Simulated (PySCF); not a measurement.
An unknown is described by computed data only.

Formula: C6H11F3.

| Quantity | Value |
| --- | --- |
| NMR, other nuclei | isotropic shieldings of nuclei other than C and H, by class: 304 (2 F), 445 (1 F) ppm [GIAO PBE0/pcSseg-1] |
| 1H NMR | chemical shifts (computed TMS as zero) by class: 4.46 (2 H), 1.49 (3 H), 1.05 (6 H) ppm [GIAO PBE0/pcSseg-1] |
| Polarisability | 74.3 au [CAM-B3LYP/def2-SVPD] |
| UV, strongest line | among the 10 lowest singlet transitions: S9 at 10.21 eV (121 nm, f = 0.118) [TDDFT CAM-B3LYP/def2-SVPD] |
| UV, first state | lowest singlet excitation: 9.02 eV (137 nm, f = 0.014) [TDDFT CAM-B3LYP/def2-SVPD] |
| 13C NMR | chemical shifts (computed TMS as zero) by class: 128.4 (1 C), 85.7 (1 C), 43.3 (1 C), 20.2 (1 C), 20.0 (2 C) ppm [GIAO PBE0/pcSseg-1] |
| Rotational structure | rotational constants A, B, C: 2.316, 1.200, 1.163 GHz [PBE0-D3(BJ)/def2-SVP] |
| Valence photoelectron | vertical ionisation energy: 11.32 eV [ΔSCF CAM-B3LYP/def2-SVPD] |

Electronic properties: PySCF, gas phase, density fitting. Levels stand in brackets. The structure is a single PBE0-D3(BJ)/def2-SVP conformer in the gas phase; no vibrational or solvent corrections. Each NMR value is the plain mean over a class of atoms that symmetry, rotation or inversion makes alike.

Problem. Give a SMILES that accounts for the data.

Solution. Numbering: `[CH3:1][C:2]([F:3])([F:4])[C:5]([CH3:6])([CH3:7])[CH2:8][F:9]`. Its formula, C6H11F3, gives 0 degrees of unsaturation, so no ring and no π bond. 6 carbons fall into 5 classes; from least to most shielded: CF2 carbon [C2] (128.4 ppm), sp3 C–F carbon [C8] (85.7 ppm), quaternary sp3 carbon [C5] (43.3 ppm), methyl carbon [C1] (20.2 ppm), methyl carbon [C6/C7] (20.0 ppm, 2 C). Hydrogen classes from least to most shielded: 2 H on an sp3 C–F carbon, C8 (4.46 ppm), 3 H on a methyl carbon, C1 (1.49 ppm), 6 H on 2 methyl carbons, C6/C7 (1.05 ppm, a mean of values up to 0.8 ppm apart in this geometry). The other shieldings belong to: 304 ppm, fluorine of a CF2 group [F3/F4]; 445 ppm, alkyl fluorine [F9]. The first electron is taken from the HOMO, whose largest Löwdin shares are 0.18 on the quaternary sp3 carbon, 0.15 on the sp3 C–F carbon, 0.15 on the alkyl fluorine and 0.11 on the CF2 carbon. The optimised geometry has point group Cs and is an asymmetric top. Structure: `C(C)(C(F)(C)F)(C)CF`. Computed isomers that give other values at the same levels: `C[C@H](F)CCCC(F)F` (13C chemical shifts (computed TMS as zero) by class: 120.2 (1 C), 89.9 (1 C), 40.2 (1 C), 38.0 (1 C), 23.4 (1 C), 22.3 (1 C) ppm); `CC(C)(CF)CC(F)F` (13C chemical shifts (computed TMS as zero) by class: 118.9 (1 C), 94.2 (1 C), 49.4 (1 C), 33.8 (1 C), 26.0 (2 C) ppm); `CC(C)[C@H](C)C(F)(F)F` (13C chemical shifts (computed TMS as zero) by class: 133.8 (1 C), 45.1 (1 C), 27.3 (1 C), 23.4 (1 C), 16.9 (1 C), 6.9 (1 C) ppm). The assignments are read from this structure; whether some other isomer fits the data as well wasn't checked.

Shape of the structure used: `[CH3:1][C:2]([F:3])([F:4])[C:5]([CH3:6])([CH3:7])[CH2:8][F:9]`: C1–C2–C5–C6 61°, C2–C5–C8–F9 180°.

Wall time of the runs with 20 atoms in the input: PBE0/pcSseg-1 NMR shielding (4 runs), 39 to 70 s each; PBE0-D3(BJ)/def2-SVP geometry optimisation, 2.7 min; TDDFT CAM-B3LYP/def2-SVPD, 7.8 min. They ran on one thread of Arm Neoverse N1 or Arm Neoverse V1. Each time covers all that its run computed. The hosts were shared with other jobs, which can slow a run.
